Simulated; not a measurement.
Reactions of C₂H₉AlSi (`CC[SiH2][AlH2]`).

Computed with an electronic-structure code on PBE0-D4/def2-TZVP structures; ΔE is electronic, products minus reactants. CCSD(T)/CBS is the MP2 limit (def2-TZVPP, def2-QZVPP) plus CCSD(T) − MP2 in def2-TZVPP, frozen cores. This one scheme is used for every species. Functionals use def2-TZVPP. For Se outer-core shells are correlated without core-valence functions, which leaves a few kJ/mol of doubt a bond. Scalar relativity is left out up to krypton. Each species was taken in one conformer, which may not be the lowest. Close contacts that the SMILES don't draw, and that count in the energies: Al···F 1.96 Å in `[F][AlH][SiH2][SiH2][AlH2]`; S···Al 2.52 Å in `[AlH2][SiH2]CS[SiH3]`.

```csv
reaction,ωB97M-V (eV),CCSD/CBS(def2) (eV),ωB97X-V (eV)
`CC[SiH2][AlH2]` + `C#CSC` → `CC[SiH3]` + `CSC#[C][AlH2]`,-0.85,-0.80,-0.78
`CC[SiH2][AlH2]` + `C[SiH2][AlH][F]` → `[F][AlH][SiH2][SiH2][AlH2]` + propane,-0.59,-0.57,-0.59
`CC[SiH2][AlH2]` + `CBNCO` → `CB[SiH2]CC` + `OC[NH][AlH2]`,0.70,0.70,0.72
`CC[SiH2][AlH2]` + `C=C[SiH2]S` → `C=C[SiH2][AlH2]` + `CC[SiH2]S`,0.00,0.00,0.00
`CC[SiH2][AlH2]` + `N=C[SeH]` → `CC[Se]C=N` + `[AlH2][SiH3]`,0.20,0.16,0.18
`CC[SiH2][AlH2]` + `COB(C)O` → `CO[B](C)[AlH2]` + `CC[SiH2]O`,0.86,0.86,0.88
`CC[SiH2][AlH2]` + HCl → `[AlH2][Cl]` + `CC[SiH3]`,-1.83,-1.80,-1.77
`CC[SiH2][AlH2]` + `COC(=O)O` → `CCOC(=O)OC` + `[AlH2][SiH3]`,0.57,0.58,0.52
`CC[SiH2][AlH2]` + `[AlH2][O][AlH2]` → `[AlH2][O][SiH2][AlH2]` + `C[CH2][AlH2]`,0.75,0.75,0.75
`CC[SiH2][AlH2]` + `CNCS[SiH3]` → `[AlH2][SiH2]CS[SiH3]` + ethylmethylamine,-0.44,-0.39,-0.41
```

Question: Give the CCSD(T)/CBS values in the same order. (Best estimate.)

Answer: Computed: -0.81, -0.61, 0.71, 0.00, 0.14, 0.86, -1.77, 0.58, 0.77, -0.42 eV.

Largest T1 diagnostic: 0.014, for `[F][AlH][SiH2][SiH2][AlH2]`.

Wall-clock times of runs on species here (2 to 16 atoms): PBE0-D4/def2-TZVPP single point (29 runs), 0.2 to 7.5 s each on 2 to 4 threads, plus one NVIDIA H100 GPU for one of the runs; PBE0-D4/def2-TZVP vibrational analysis (20 runs), 1.5 s to 3.9 min each on 2 to 4 threads. They ran on various AMD EPYC, Arm Neoverse and Intel Xeon processors (where recorded). Some hosts and some GPUs were shared with other jobs. The program was a development build.
